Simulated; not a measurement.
Values are calculated unless marked as measured or tabulated.
Polarisability of the technetium ion Tc4+, [Kr] 4d3, at imaginary frequency. Level of theory: non-relativistic Kohn-Sham, LDA (Slater exchange, VWN5 correlation), spin-polarised, spherical densities, point nucleus; open shells are filled with parallel spins first (spin-orbit coupling, left out, can overturn this in heavy ions); relativity is left out, which matters for an element this heavy (a radial shooting solver on a logarithmic mesh with Libxc functionals). Response by self-consistent Sternheimer equations with the Hartree and adiabatic LDA kernel.

w (hartree)  alpha1(iw) (bohr^3)
0.00266                    3.565
0.0143                     3.565
0.0360                     3.562
0.0697                     3.553
0.118                      3.531
0.186                      3.483
0.280                      3.387
0.413                      3.212
0.605                      2.921
0.892                      2.481
1.35                       1.892
2.12                       1.216
3.59                      0.6116
6.94                      0.2287
17.5                     0.05759

Static values: alpha1 = 3.565 bohr^3 (0.5283 angstrom^3; uncoupled 5.225). C6 = 13.93, triple-dipole C9 = 35.33 atomic units. One-pole (London) frequency 4 C6 / (3 alpha1^2) = 1.462 hartree, against 1.870 for minus the highest occupied eigenvalue. The dipole shielding factor is 0.907, as the force sum rule N/Z = 0.907 demands.

Time and hardware: the calculation behind this needed 1.8 s on one thread (processor not recorded).
